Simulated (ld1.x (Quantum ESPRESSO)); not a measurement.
## Pseudopotential generation for F (Z = 9): TM, PBE, scalar-relativistic.

ld1.x (Quantum ESPRESSO) 7.5 input, shortened:

```
&input
   title='F', zed=9., rel=1, dft='PBE', iswitch=3,
   config='[He] 2s2 2p4.75 3d-2'
 /
 &inputp
   pseudotype=2, tm=.true., lloc=-1, rcloc=0.60,
   nlcc=.false.
 /
3
1S  1  0   2.00   0.00  0.30  0.30  0.0
2P  2  1   4.75   0.00  1.55  1.55  0.0
3D  3  2  -2.00  -0.10  1.70  1.70  0.0
 &test
   configts(1)='1s2 2s2 2p4.75'
 /
```

Occupied shells without a wave of their own: 2s. They enter only through the test configuration that unscreens the potential.

All-electron outer shells of the reference configuration (PBE, scalar-relativistic, ld1.x):

```
shell  level (eV)  outermost node (bohr)  outermost maximum (bohr)
   1s     -668.02                      –                      0.11
   2s      -33.94                   0.24                      0.76
   2p      -15.05                      –                      0.70
```

Task: Does the generator finish with these settings?

Result: No. ld1.x (Quantum ESPRESSO) 7.5 stopped with "run_pseudo: Errors in PS-KS equation": the pseudo-atom solver did not find the valence states with the expected number of nodes, which is the usual sign of a ghost state. Before that it printed "Warning: n=1, l=0 expected 0 nodes, found 1".

Run time: the run behind this lasted 0.92 s of wall time on one thread (processor not recorded).
